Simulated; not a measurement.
Reactions of `OC=[N][GaH2]`.

Isolated molecules relaxed with PBE0-D4/def2-TZVP; ΔE leaves out vibrations. CCSD(T)/CBS adds triple-zeta CCSD(T) − MP2 to the extrapolated MP2 energy (def2 sets, frozen cores). This one scheme is used for every species, atoms too. Double bonds are as drawn, so ΔE can hold a change between cis and trans. Functionals use def2-TZVPP. Open shells (•) are unrestricted, without spin–orbit coupling. Spin–orbit coupling would lower the free atoms: a little for C, O; clearly for Ga. For Ga, Ge outer-core shells are correlated without core-valence functions, so the limit isn't a true one: a few kJ/mol of doubt a bond, and 10 to 20 or more in all where bonds break to atoms. Scalar relativity is left out up to krypton. Each species was taken in one conformer, which may not be the lowest. Close contacts that the SMILES don't draw, and that count in the energies: Ga···S 2.56 Å in `BC(S)/C=[N]\[GaH2]`.

```tsv
reaction	CCSD(T)/CBS(def2) (kJ/mol)
`O/C=[N]/[GaH2]` → `N=[C](O)[GaH2]`	?
`O/C=[N]/[GaH2]` + `[SiH3]N[SiH3]` → `[SiH3][N]([SiH3])[GaH2]` + `N=CO`	-31
`O/C=[N]/[GaH2]` + H₂ → `C=[N][GaH2]` + H₂O	-17
`O/C=[N]/[GaH2]` + H₂O → `[OH][GaH2]` + `N=CO`	?
`O/C=[N]/[GaH2]` + `CCO` → `CC[O][GaH2]` + `N=CO`	-26
`O/C=[N]/[GaH2]` → C• + Ga• + 4 H• + N• + O•	2728
`O/C=[N]/[GaH2]` + CH₃SH → `C[S][GaH2]` + `N=CO`	-63
`O/C=[N]/[GaH2]` + `C#C` → `C#[C][GaH2]` + `N=CO`	-5
`O/C=[N]/[GaH2]` + `[F][GeH3]` → `[F][GeH2][GaH2]` + `N=CO`	7
`O/C=[N]/[GaH2]` + `BCS` → `BC(S)/C=[N]\[GaH2]` + H₂O	?
```

(1) Fill in the missing values. (Estimate.)

Largest T1 diagnostic: 0.017, for `C=[N][GaH2]`.

Results:

(1) The calculation gave: `O/C=[N]/[GaH2]` → `N=[C](O)[GaH2]`: +49.4 kJ/mol; `O/C=[N]/[GaH2]` + H₂O → `[OH][GaH2]` + `N=CO`: -28.9 kJ/mol; `O/C=[N]/[GaH2]` + `BCS` → `BC(S)/C=[N]\[GaH2]` + H₂O: -43.3 kJ/mol.

Wall-clock times of runs on species here (2 to 13 atoms): PBE0-D4/def2-TZVPP single point (19 runs), 0.05 to 5.5 s each on 2 to 4 threads, plus one NVIDIA H100 GPU for one of the runs; PBE0-D4/def2-TZVP vibrational analysis (18 runs), 0.15 s to 2.8 min each on 2 to 4 threads, plus one NVIDIA H100 GPU for one of the runs. They ran on various AMD EPYC, Arm Neoverse and Intel Xeon processors (where recorded). Some hosts and some GPUs were shared, so the times are rough. The program was a development build.
